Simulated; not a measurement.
The numbers below are computed, except where a source is named.
Lr I, configuration [Rn] 5f14 7s1.5 7p1.5 (fractional occupations, a model configuration).

Code: a radial shooting solver on a logarithmic mesh with Libxc functionals. Model: scalar-relativistic Kohn-Sham, BLYP, spin-unpolarised, spherical densities, finite nucleus; Fermi nuclear charge, rms radius 5.95 fm (estimated from 0.836 A^(1/3) + 0.57 fm).

Energy parts (hartree):
part                       energy
total                 -37493.3269
kinetic                46607.4270
electron-nucleus      -97221.7775
Hartree                13704.2744
exchange-correlation    -583.2509

Orbitals (lengths in bohr, moments of r in powers of bohr; <r^-3> diverges for s and p1/2):
orbital,occ.,eigenvalue (hartree),<r^-3>
1s,2,-5650.673,-
2s,2,-1105.775,-
2p,6,-875.9572,78130
3s,2,-288.9572,-
3p,6,-226.7335,19830
3d,10,-181.9589,1956
4s,2,-78.31996,-
4p,6,-58.09822,5529
4d,10,-41.03419,507.7
4f,14,-24.11302,117.9
5s,2,-18.40823,-
5p,6,-11.85859,1466
5d,10,-5.92889,113.9
5f,14,-0.55275,14.74
6s,2,-2.71920,-
6p,6,-1.21722,217.7
7s,1.5,-0.25838,-
7p,1.5,-0.07633,13.81

The highest occupied level is 7p at -2.077 eV. The electron density at the nucleus is 1.783e+07 e/bohr^3 (large components only).

The run behind this took 0.24 s of wall time on one thread (processor not recorded).
